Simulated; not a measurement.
# Nudged elastic band run: CuSi16, charge +1

The input (input.yaml):

```yaml
crystal:
  lattice:
    - [0.0, 5.43, 5.43]
    - [5.43, 0.0, 5.43]
    - [5.43, 5.43, 0.0]
  atoms:
    - { symbol: Si, position: [0.00513183, 0.00780549, -0.00679] }
    - { symbol: Si, position: [0.14050697, 0.1190814, 0.12176426] }
    - { symbol: Si, position: [0.0148284, -0.00479733, 0.49462753] }
    - { symbol: Si, position: [0.14055019, 0.11897806, 0.61814077] }
    - { symbol: Si, position: [0.00516196, 0.49430512, -0.00638734] }
    - { symbol: Si, position: [0.0846631, 0.6390065, 0.13815706] }
    - { symbol: Si, position: [0.00481961, 0.49418534, 0.50689776] }
    - { symbol: Si, position: [0.14058084, 0.62213124, 0.61846561] }
    - { symbol: Si, position: [0.51526264, -0.00309152, -0.00884858] }
    - { symbol: Si, position: [0.61669546, 0.13512337, 0.12392974] }
    - { symbol: Si, position: [0.51523508, -0.00308782, 0.49620064] }
    - { symbol: Si, position: [0.64118345, 0.11952052, 0.6194788] }
    - { symbol: Si, position: [0.45702473, 0.51457777, 0.01402748] }
    - { symbol: Si, position: [0.61651116, 0.62449191, 0.1241932] }
    - { symbol: Si, position: [0.5152608, 0.49136357, 0.4964268] }
    - { symbol: Si, position: [0.61625953, 0.62447774, 0.63471733] }
    - { symbol: Cu, position: [0.82715256, 0.39170066, 0.89084221] }
total_charge: 1
basis:
  ecutwfc: 420.0
kpoints:
  mp_grid: { grid: [2, 2, 2] }
hamiltonian:
  xc: pbesol
  pseudopotentials: { kind: paw, paw: { folder: soft_1 } }
scf:
  occupations: { method: gaussian, width: 0.02 }
  lower_state_search: "off"
neb:
  images: 5
  f_tol: 0.05
  initial_path: linear
  max_iterations: 46
  final_atoms:
    - { symbol: Si, position: [0.00528383, -0.01703556, 0.00537842] }
    - { symbol: Si, position: [0.12787028, 0.10924429, 0.12833164] }
    - { symbol: Si, position: [-0.01010093, 0.00777395, 0.50070875] }
    - { symbol: Si, position: [0.12801352, 0.10920019, 0.63355585] }
    - { symbol: Si, position: [0.00575381, 0.48381834, 0.00655898] }
    - { symbol: Si, position: [0.12964865, 0.60961791, 0.12986163] }
    - { symbol: Si, position: [0.00589885, 0.48378127, 0.50283233] }
    - { symbol: Si, position: [0.11717338, 0.61930381, 0.63125125] }
    - { symbol: Si, position: [0.50021884, 0.00819103, -0.00987898] }
    - { symbol: Si, position: [0.63340562, 0.10905465, 0.12840617] }
    - { symbol: Si, position: [0.5003833, 0.00831825, 0.50075646] }
    - { symbol: Si, position: [0.61049915, 0.1675648, 0.61070712] }
    - { symbol: Si, position: [0.50268585, 0.48361471, 0.0064884] }
    - { symbol: Si, position: [0.63043395, 0.61958522, 0.11802547] }
    - { symbol: Si, position: [0.48596272, 0.53996233, 0.48686406] }
    - { symbol: Si, position: [0.63065197, 0.61984111, 0.6312157] }
    - { symbol: Cu, position: [0.73364615, 0.79723588, 0.73460554] }
  order_check: true
```

Launched with:

```bash
$ dft run input.yaml --threads 1 --pin off --max-ram 3072MiB --backend cpu --events-out ev --progress --plain --runs-dir out
```

Output, in part (warnings, iteration lines):

```
NEB end point (image 0): max|allowed force component| = 1.822e-2 eV/Å (the criterion of neb.relax_end_points is 1.000e-2)
NEB end point (image 6): max|allowed force component| = 9.322e-3 eV/Å (the criterion of neb.relax_end_points is 1.000e-2)
NEB iter   1: max|band force component| = 2.228e0 eV/Å  barrier→ = 0.7069 eV  barrier← = 0.7069 eV  Δτ_max = 0.1384 Å  (63 SCF iters)
NEB iter   2: max|band force component| = 9.179e-1 eV/Å  barrier→ = 0.2362 eV  barrier← = 0.2362 eV  Δτ_max = 0.1914 Å  (40 SCF iters)
NEB iter   3: max|band force component| = 3.118e-1 eV/Å  barrier→ = 0.0543 eV  barrier← = 0.0543 eV  CI = image 5  Δτ_max = 0.1066 Å  (39 SCF iters)
NEB iter   4: max|band force component| = 1.264e-1 eV/Å  barrier→ = 0.0554 eV  barrier← = 0.0554 eV  CI = image 5  Δτ_max = 0.0365 Å  (38 SCF iters)
NEB iter   5: max|band force component| = 9.093e-2 eV/Å  barrier→ = 0.0520 eV  barrier← = 0.0521 eV  CI = image 5  Δτ_max = 0.0616 Å  (33 SCF iters)
NEB iter   6: max|band force component| = 1.000e-1 eV/Å  barrier→ = 0.0436 eV  barrier← = 0.0436 eV  CI = image 5  Δτ_max = 0.0310 Å  (32 SCF iters)
NEB iter   7: max|band force component| = 1.089e-1 eV/Å  barrier→ = 0.0400 eV  barrier← = 0.0400 eV  CI = image 5  Δτ_max = 0.0617 Å  (31 SCF iters)
NEB iter   8: max|band force component| = 1.312e-1 eV/Å  barrier→ = 0.0295 eV  barrier← = 0.0295 eV  CI = image 5  Δτ_max = 0.0612 Å  (30 SCF iters)
[... lines left out ...]
NEB iter  46: max|band force component| = 7.597e-1 eV/Å  barrier→ = 0.0845 eV  barrier← = 0.0846 eV  CI = image 4  Δτ_max = 0.1934 Å  (36 SCF iters)
Error: NEB band did not converge after 46 iterations: max|band force component| = 7.60e-1 eV/Å (threshold 5.0e-2); raise `neb.max_iterations` in a new run, which can start from the last band evaluated (`neb.initial_path`, with `crystal.atoms` and `neb.final_atoms` set to its first and last images), …
```

It did not converge within its limit. The band didn't meet its force threshold, so its energies are provisional: the largest band force was still 0.76 eV/Å, and over the last iterations the top moved between 0.08 and 0.31 eV. Limits of this set-up: coarse k mesh, PAW files made for another functional, charged cell in a uniform background, uncorrected.

Final band (atoms are numbered from 1 in the order of the input):

```tsv
image	path coordinate (Å)	energy (eV)	Si1–Cu17 (Å)	Si10–Cu17 (Å)	Si3–Cu17 (Å)
0	0.00	0.000	2.43	2.54	4.58
1	1.00	0.003	2.94	3.30	3.75
2	2.01	-0.009	4.07	4.05	3.02
3	3.01	0.021	4.52	4.28	2.62
4	3.97	0.085	3.84	4.30	3.34
5	4.57	0.009	4.16	4.39	2.94
6	5.17	0.000	4.58	4.31	2.54
```

Run time: 25 min on 1 thread of Arm Neoverse V2, on a shared host, peak memory 0.87 GiB.
